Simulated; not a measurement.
Reactions of `C[Si](C)(F)I`.

Program: an electronic-structure code. Geometries: PBE0-D4/def2-TZVP. ΔE: electronic, gas phase. CCSD(T)/CBS is the MP2 limit (def2-TZVPP, def2-QZVPP) plus CCSD(T) − MP2 in def2-TZVPP, frozen cores. This one scheme is used for every species, atoms too. Functionals use def2-TZVPP. Open shells (•) are unrestricted, without spin–orbit coupling. Spin–orbit coupling would lower the free atoms: a little for C, F, Si; strongly for I. def2 core potentials past Kr. Bonds to Br, I, Se are less sure, by a few kJ/mol each and by 10 to 20 or more in all where they break to atoms, as the def2 sets lack core-valence functions. Scalar relativity is left out up to krypton. One conformer a species, not always the lowest.

```json
{"reaction": "`C[Si](C)(F)I` + H₂Se → `C[Si](C)(F)[SeH]` + HI", "HF/CBS(def2) (kJ/mol)": "33", "ωB97X-V (kJ/mol)": "30", "PBE-D4 (kJ/mol)": "29", "PBE0-D4 (kJ/mol)": "30", "CCSD(T)/CBS(def2) (kJ/mol)": "31"}
{"reaction": "`C[Si](C)(F)I` + H₂S → `C[Si](C)(F)S` + HI", "HF/CBS(def2) (kJ/mol)": "34", "ωB97X-V (kJ/mol)": "31", "PBE-D4 (kJ/mol)": "31", "PBE0-D4 (kJ/mol)": "32", "CCSD(T)/CBS(def2) (kJ/mol)": "35"}
{"reaction": "`C[Si](C)(F)I` + `BCOC` → `B[Si](C)(C)F` + `COCI`", "HF/CBS(def2) (kJ/mol)": "171", "ωB97X-V (kJ/mol)": "161", "PBE-D4 (kJ/mol)": "147", "PBE0-D4 (kJ/mol)": "158", "CCSD(T)/CBS(def2) (kJ/mol)": "158"}
{"reaction": "`C[Si](C)(F)I` → 2 C• + F• + 6 H• + I• + Si•", "HF/CBS(def2) (kJ/mol)": "3132", "ωB97X-V (kJ/mol)": "4121", "PBE-D4 (kJ/mol)": "4160", "PBE0-D4 (kJ/mol)": "4116", "CCSD(T)/CBS(def2) (kJ/mol)": "4131"}
{"reaction": "`C[Si](C)(F)I` → `FC[SiH2]CI`", "HF/CBS(def2) (kJ/mol)": "409", "ωB97X-V (kJ/mol)": "397", "PBE-D4 (kJ/mol)": "388", "PBE0-D4 (kJ/mol)": "401", "CCSD(T)/CBS(def2) (kJ/mol)": "405"}
{"reaction": "`C[Si](C)(F)I` + NH₃ → `C[Si](C)(N)F` + HI", "HF/CBS(def2) (kJ/mol)": "17", "ωB97X-V (kJ/mol)": "23", "PBE-D4 (kJ/mol)": "33", "PBE0-D4 (kJ/mol)": "31", "CCSD(T)/CBS(def2) (kJ/mol)": "30"}
{"reaction": "`C[Si](C)(F)I` → `[CH3]`• + `C[Si](F)I`•", "HF/CBS(def2) (kJ/mol)": "294", "ωB97X-V (kJ/mol)": "412", "PBE-D4 (kJ/mol)": "388", "PBE0-D4 (kJ/mol)": "393", "CCSD(T)/CBS(def2) (kJ/mol)": "411"}
{"reaction": "`C[Si](C)(F)I` + HBr → `C[Si](C)(F)Br` + HI", "HF/CBS(def2) (kJ/mol)": "-18", "ωB97X-V (kJ/mol)": "-15", "PBE-D4 (kJ/mol)": "-10", "PBE0-D4 (kJ/mol)": "-11", "CCSD(T)/CBS(def2) (kJ/mol)": "-12"}
{"reaction": "`C[Si](C)(F)I` + `FBCF` → `C[Si](F)(F)I` + `CBCF`", "HF/CBS(def2) (kJ/mol)": "-11", "ωB97X-V (kJ/mol)": "-4", "PBE-D4 (kJ/mol)": "0", "PBE0-D4 (kJ/mol)": "-2", "CCSD(T)/CBS(def2) (kJ/mol)": "-6"}
{"reaction": "`C[Si](C)(F)I` → `CC[SiH](F)I`", "HF/CBS(def2) (kJ/mol)": "61", "ωB97X-V (kJ/mol)": "64", "PBE-D4 (kJ/mol)": "65", "PBE0-D4 (kJ/mol)": "66", "CCSD(T)/CBS(def2) (kJ/mol)": "65"}
```

Largest T1 diagnostic: 0.012, for `FBCF`.

Wall-clock times of runs on species here (2 to 13 atoms): PBE-D4/def2-TZVPP single point (20 runs), 0.2 to 4.3 s each on 2 to 4 threads, plus one NVIDIA H100 GPU for one of the runs; PBE0-D4/def2-TZVPP single point (20 runs), 0.25 to 6 s each on 2 to 4 threads, plus one NVIDIA H100 GPU for one of the runs; CCSD(T)/def2-QZVPP single point (6 runs), 2.6 to 10 s each on 2 threads; CCSD(T)/def2-TZVPP single point (20 runs), 0.3 s to 3.8 min each on 2 to 4 threads, plus one NVIDIA H100 GPU for 5 of the runs; PBE0-D4/def2-TZVP relaxation (20 runs), 0.6 to 46 s each on 2 to 4 threads, plus one NVIDIA H100 GPU for 5 of the runs; PBE0-D4/def2-TZVP vibrational analysis (15 runs), 2.9 s to 3 min each on 2 to 4 threads, plus one NVIDIA H100 GPU for one of the runs. They ran on various AMD EPYC, Arm Neoverse and Intel Xeon processors (where recorded). Some hosts and some GPUs were shared, and the program was a development build.
